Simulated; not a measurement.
Results of a calculation; reference values are marked as such.
Species: Cm58+. Configuration: [Kr] 4d2 (the NIST ground configuration). Level of theory: scalar-relativistic Kohn-Sham, PBE, spin-polarised, spherical densities, finite nucleus; open shells are filled with parallel spins first (spin-orbit coupling, left out, can overturn this in heavy ions); Fermi nuclear charge, rms radius 5.8153 fm (a radial shooting solver on a logarithmic mesh with Libxc functionals).

Normalised radial functions P(r) = r R(r), r in bohr:

```
   r/bohr * 4p up (the largest magnitude, 2.22, reaches the edge; | marks zero)
0.0008358                             *
0.0009424                             *
 0.001063                             *
 0.001198                             *
 0.001351                             *
 0.001523                             *
 0.001703                             *
 0.001921                             |*
 0.002165                             |*
 0.002442                             |*
 0.002753                             |*
 0.003104                             |*
 0.003472                             |*
 0.003914                             | *
 0.004413                             | *
 0.004976                             | *
  0.00561                             |  *
 0.006326                             |  *
 0.007132                             |   *
 0.007978                             |   *
 0.008995                             |    *
  0.01014                             |     *
  0.01143                             |      *
  0.01289                             |       *
  0.01454                             |       *
  0.01626                             |        *
  0.01833                             |         *
  0.02067                             |          *
   0.0233                             |           *
  0.02628                             |           *
  0.02963                             |           *
  0.03314                             |           *
  0.03736                             |         *
  0.04212                             |       *
   0.0475                             |    *
  0.05355                             | *
  0.06038                           * |
  0.06753                       *     |
  0.07614                  *          |
  0.08585               *             |
   0.0968             *               |
   0.1091            *                |
   0.1231              *              |
   0.1387                   *         |
   0.1552                         *   |
    0.175                             |   *
   0.1973                             |           *
   0.2224                             |                   *
   0.2508                             |                        *
   0.2828                             |                          *
   0.3163                             |                         *
   0.3566                             |                     *
   0.4021                             |                *
   0.4533                             |          *
   0.5111                             |      *
   0.5763                             |   *
   0.6446                             | *
   0.7268                             |*
   0.8195                             *
   0.9239                             *
```

4p up: eigenvalue -3990.5 eV, 2 radial nodes at r = 0.0568, 0.165 bohr, <r> = 0.289 bohr, 90 % of the charge inside 0.412 bohr.

Time and hardware: the calculation behind this took 0.17 s on one thread (processor not recorded).
